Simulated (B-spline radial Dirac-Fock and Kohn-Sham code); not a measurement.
How the binding energies of Db⁹⁸⁺ add up

System: Db⁹⁸⁺, configuration [He] 2s2 2p3 (predicted ground configuration); nuclear rms radius 5.9599 fm (A = 268).

Model: Dirac-Fock energy differences between relaxed states, corrected for Breit and QED terms. Program: a radial finite-basis atomic code. Electron correlation is not included. Energies are counted from the vacuum level.

All terms are in eV, carry their sign (relaxation lowers the binding energy) and add up to the binding energy; ⟨r⟩ is the mean radius of the orbital in the initial state.

| subshell | −ε (Koopmans) | relaxation | Gaunt | retardation | self-energy | vacuum polarisation | binding energy | ⟨r⟩ (bohr) |
| --- | --- | --- | --- | --- | --- | --- | --- | --- |
| 1s | 175475.4 | -21.20 | -695.82 | 38.56 | -607.08 | 187.97 | 174377.9 | 0.011 |
| 2s | 44030.1 | -2.20 | -90.30 | 6.99 | -115.98 | 35.46 | 43864.0 | 0.044 |
| 2p | 38123.2 | -2.28 | -100.98 | 21.65 | -16.34 | 2.24 | 38027.5 | 0.046 |

For the deepest level, K (1s), the Breit terms make up -0.377 % of the binding energy, QED -0.240 % and orbital relaxation -0.012 %.

Going to the tabulated ground configuration of the next ion removes an electron from L2,3 (2p), computed at 38027.5 eV. NIST lists 35300 ± 500 eV as the ionisation energy of this species (theoretical), -2727.50 eV from the computed value. Where a p, d or f shell is open in either ion the computed value averages over both j values and all terms, while the table refers to the lowest levels; that difference holds spin-orbit splitting (largest in heavy or highly charged ions), term energies where several electrons share open shells, and correlation, and it can reach 10 % or more.
